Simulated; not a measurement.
Species: Cf3+. Configuration: [Rn] 5f9.

All-electron calculation, scalar-relativistic Kohn-Sham, B86b exchange with PBE correlation, spin-polarised, spherical densities, finite nucleus; open shells are filled with parallel spins first (spin-orbit coupling, left out, can overturn this in heavy ions); Fermi nuclear charge, rms radius 5.84 fm (estimated from 0.836 A^(1/3) + 0.57 fm). Program: a radial shooting solver on a logarithmic mesh with Libxc functionals.

Energy parts (Ry):
part                        energy
total                  -65826.8004
kinetic                 79571.8958
electron-nucleus      -168416.4070
Hartree                 24079.7162
exchange-correlation    -1062.0054

Orbitals (lengths in bohr, moments of r in powers of bohr; r(max) is where P^2 peaks):
| orbital | occ. | eigenvalue (Ry) | r(max) | <r^4> |
|---|---|---|---|---|
| 1s up | 1 | -9960.939 | 0.007212 | 1.389e-07 |
| 1s down | 1 | -9960.939 | 0.007212 | 1.389e-07 |
| 2s up | 1 | -1910.897 | 0.04370 | 0.00001840 |
| 2s down | 1 | -1910.895 | 0.04370 | 0.00001840 |
| 2p up | 3 | -1550.715 | 0.03806 | 0.00001794 |
| 2p down | 3 | -1550.714 | 0.03806 | 0.00001794 |
| 3s up | 1 | -493.7520 | 0.1242 | 0.0006470 |
| 3s down | 1 | -493.7026 | 0.1242 | 0.0006469 |
| 3p up | 3 | -395.2020 | 0.1286 | 0.0008121 |
| 3p down | 3 | -395.1495 | 0.1286 | 0.0008120 |
| 3d up | 5 | -317.7204 | 0.1055 | 0.0006330 |
| 3d down | 5 | -317.6792 | 0.1055 | 0.0006329 |
| 4s up | 1 | -131.9138 | 0.2757 | 0.01265 |
| 4s down | 1 | -131.8829 | 0.2757 | 0.01265 |
| 4p up | 3 | -99.79285 | 0.2978 | 0.01816 |
| 4p down | 3 | -99.76777 | 0.2978 | 0.01815 |
| 4d up | 5 | -70.29371 | 0.3003 | 0.02241 |
| 4d down | 5 | -70.26555 | 0.3003 | 0.02238 |
| 4f up | 7 | -40.09338 | 0.2577 | 0.02337 |
| 4f down | 7 | -40.04701 | 0.2577 | 0.02331 |
| 5s up | 1 | -31.76954 | 0.5639 | 0.2109 |
| 5s down | 1 | -31.61920 | 0.5632 | 0.2094 |
| 5p up | 3 | -21.56152 | 0.6300 | 0.3545 |
| 5p down | 3 | -21.36755 | 0.6289 | 0.3519 |
| 5d up | 5 | -11.58452 | 0.7040 | 0.6868 |
| 5d down | 5 | -11.35672 | 0.7023 | 0.6846 |
| 5f up | 7 | -2.51045 | 0.8646 | 4.446 |
| 5f down | 2 | -2.28935 | 0.8638 | 5.087 |
| 6s up | 1 | -6.30100 | 1.180 | 4.826 |
| 6s down | 1 | -6.10050 | 1.184 | 5.000 |
| 6p up | 3 | -3.84238 | 1.420 | 11.77 |
| 6p down | 3 | -3.69934 | 1.432 | 12.50 |
| 6d up | 0 | -1.74595 | 1.965 | 59.08 |
| 6d down | 0 | -1.67980 | 2.007 | 65.31 |
| 7s up | 0 | -1.77045 | 2.748 | 136.5 |
| 7s down | 0 | -1.73167 | 2.786 | 144.2 |

The highest occupied level is 5f down at -31.148 eV. For comparison, the ionisation energy in NIST's Atomic Spectra Database is 37.7 eV (semi-empirical). In exact Kohn-Sham theory the highest level is minus the ionisation energy, but local and semilocal functionals leave it too shallow, through self-interaction and a potential that decays too fast; potentials with the right tail come closer. The electron density at the nucleus is 1.15e+07 e/bohr^3 (large components only). The spin density at the nucleus is -16.43 e/bohr^3 (1s 0.04, 2s -2.86, 3s -22.19, 4s 21.43, 5s -77.12, 6s 64.26). Spin moment in Bohr magnetons: 5. Summed over all electrons, <r^2> = 49.15 bohr^2, which gives a Langevin (diamagnetic) susceptibility term of -38.9 x 10^-6 cm^3/mol. The density falls to 0.001 e/bohr^3 at r = 3.37 bohr.

Time and hardware: the run behind this needed 0.34 s on one thread (processor not recorded).
